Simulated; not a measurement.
All-electron atom: Mt in [Rn] 5f14 6d7 7s2 (a chosen configuration; the ground configuration is not known). Calculated with a radial shooting solver on a logarithmic mesh with Libxc functionals: scalar-relativistic Kohn-Sham, PBE, spin-polarised, spherical densities, finite nucleus; open shells are filled with parallel spins first (spin-orbit coupling, left out, can overturn this in heavy ions); Fermi nuclear charge, rms radius 6.02 fm (estimated from 0.836 A^(1/3) + 0.57 fm); hard spherical wall at 20 bohr.

Unscreened Slater integrals over Kohn-Sham orbitals (cm^-1). They are taken over the spin-up orbitals. Empty in this configuration: 7p.

| integral | value |
|---|---|
| F0(6d,6d) | 101480 |
| F2(6d,6d) | 52753 |
| F4(6d,6d) | 34842 |
| F0(6d,7s) | 83695 |
| G2(6d,7s) | 30813 |
| F0(6d,5f) | 129440 |
| F2(6d,5f) | 36462 |
| F4(6d,5f) | 17823 |
| G1(6d,5f) | 12940 |
| G3(6d,5f) | 11268 |
| G5(6d,5f) | 8979.9 |
| F0(6d,7p) | 54086 |
| F2(6d,7p) | 16655 |
| G1(6d,7p) | 9446.9 |
| G3(6d,7p) | 6763.6 |
| F0(7s,7s) | 74588 |
| F0(7s,5f) | 95834 |
| G3(7s,5f) | 3889.2 |
| F0(7s,7p) | 51892 |
| G1(7s,7p) | 22525 |
| F0(5f,5f) | 255370 |
| F2(5f,5f) | 129630 |
| F4(5f,5f) | 86143 |
| F6(5f,5f) | 63896 |
| F0(5f,7p) | 57088 |
| F2(5f,7p) | 5558.5 |
| G2(5f,7p) | 1150.8 |
| G4(5f,7p) | 1031.7 |
| F0(7p,7p) | 42615 |
| F2(7p,7p) | 21959 |

Derived for the open shells (J is the average intra-shell exchange parameter used in DFT+U). 6d: Racah B = F2/49 - 5 F4/441 = 681.6 cm^-1, C = 35 F4/441 = 2765 cm^-1, C/B = 4.06, F4/F2 = 0.660, J = (F2 + F4)/14 = 6257 cm^-1.

The calculation behind this took 0.41 s of wall time on one thread (processor not recorded).
